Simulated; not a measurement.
`C[SiH](N)O` and `C[SiH](O)CF` differ in one atom or group.

PBE0-D4/def2-TZVP geometries, multiplicity 1. Each molecule was computed in one conformer, which needn't be the lowest.

```tsv
property	`C[SiH](N)O`
LUMO energy (B3LYP/def2-TZVPP) / eV	0.51
HOMO energy (PBE0/def2-TZVPP) / eV	-7.44
HOMO energy (ωB97M-V/def2-TZVPP) / eV	-9.83
HOMO–LUMO gap (ωB97M-V/def2-TZVPP) / eV	12.09
ideal-gas entropy at 298 K and 1 bar (rigid rotor, harmonic PBE0-D4/def2-TZVP) / J/(mol·K)	329
LUMO energy (ωB97M-V/def2-TZVPP) / eV	2.26
```

Q: What does the change do to each property? (Estimate.)

A: the program gave:
| property | `C[SiH](O)CF` | shift |
| --- | --- | --- |
| LUMO energy (B3LYP/def2-TZVPP) / eV | 0.14 | -0.37 |
| HOMO energy (PBE0/def2-TZVPP) / eV | -8.14 | -0.70 |
| HOMO energy (ωB97M-V/def2-TZVPP) / eV | -10.45 | -0.62 |
| HOMO–LUMO gap (ωB97M-V/def2-TZVPP) / eV | 12.50 | 0.41 |
| ideal-gas entropy at 298 K and 1 bar (rigid rotor, harmonic PBE0-D4/def2-TZVP) / J/(mol·K) | 357 | 28 |
| LUMO energy (ωB97M-V/def2-TZVPP) / eV | 2.05 | -0.21 |

With PBE0 the HOMO falls by 0.70 eV and the LUMO falls by 0.42 eV, so the gap widens by about 0.28 eV. PBE moves the HOMO by -0.63 eV and ωB97M-V by -0.62 eV. The zero-point energy changes by 9.6 kJ/mol with +3 modes. Modes under 60 cm⁻¹, often nearly free rotors, make the harmonic entropy too high.

B3LYP here is the variant with VWN-RPA as its local correlation; programs differ in this.

Positive LUMOs are unbound, so they and the gaps depend on the basis.

Wall-clock times of runs on species here (11 to 12 atoms): PBE0-D4/def2-TZVPP single point (2 runs), 3.4 to 3.5 s each; B97M-V/def2-TZVPP single point (2 runs), 8.5 to 11 s each; PBE0-D4/def2-TZVP relaxation (2 runs), 34 to 35 s each; PBE0-D4/def2-TZVP vibrational analysis (2 runs), 2.5 to 2.9 min each. They ran on 2 to 4 threads of Intel Xeon Platinum 8259CL (where recorded). Some hosts were shared, so the times are rough. The program was a development build.
